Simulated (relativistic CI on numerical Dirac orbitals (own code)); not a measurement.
Th XLIII: q coefficients and field-shift factors

Calculated at this level of theory: Dirac-Coulomb-Breit CI, KLI orbitals optimised for each configuration, derivatives by finite differences, unscaled Slater integrals, QED left out (own radial code, finite nucleus).

Configurations in the expansion (outside the closed core [Ar] 3d10): 4s²4p⁶4d¹⁰4f², 4s²4p⁶4d⁹4f³, 4s²4p⁶4d¹⁰4f5s, 4s²4p⁵4d¹⁰4f³, 4s²4p⁶4d¹⁰4f5p, 4s²4p⁶4d¹⁰5s², 4s4p⁶4d¹⁰4f³, 4s²4p⁶4d¹⁰5s5p. Levels of other configurations are missing.

With x = (α/α₀)² − 1 an excitation energy changes as ω = ω₀ + qx; K = 2q/ω₀ is the relative enhancement. Terms are leading LS components, so labels can repeat. The field-shift factor is F = δν/δ⟨r²⟩ for the transition from the lowest level.

Lowest level 4s²4p⁶4d¹⁰4f² ³H4.

```tsv
Level	ω₀ (cm⁻¹)	q (cm⁻¹)	K	F (GHz/fm²)
4s²4p⁶4d¹⁰4f² ³F2	34195	5092	0.298	0.95
4s²4p⁶4d¹⁰4f² ³H5	99500	97720	1.96	8.8
4s²4p⁶4d¹⁰4f² ¹G4	118113	97230	1.65	9.1
4s²4p⁶4d¹⁰4f² ³F3	120199	98900	1.65	9.24
4s²4p⁶4d¹⁰4f² ³P0	127865	13810	0.216	3.39
4s²4p⁶4d¹⁰4f² ³H6	156828	116400	1.48	11.3
4s²4p⁶4d¹⁰4f² ³P2	168734	96800	1.15	10
4s²4p⁶4d¹⁰4f² ³P1	194412	100200	1.03	10.7
4s²4p⁶4d¹⁰4f² ³F4	226188	196800	1.74	18.2
4s²4p⁶4d¹⁰4f² ¹I6	231704	174800	1.51	16.8
4s²4p⁶4d¹⁰4f² ³P2	281435	194600	1.38	19.1
4s²4p⁶4d¹⁰4f² ¹S0	387829	185200	0.955	20.4
4s²4p⁶4d⁹4f³ ⁵H°4	2242505	20240	0.0181	74.9
```

At this charge energies of transitions that change n are usually good to better than 1 %, and those within a shell (Δn = 0) to a few per cent.
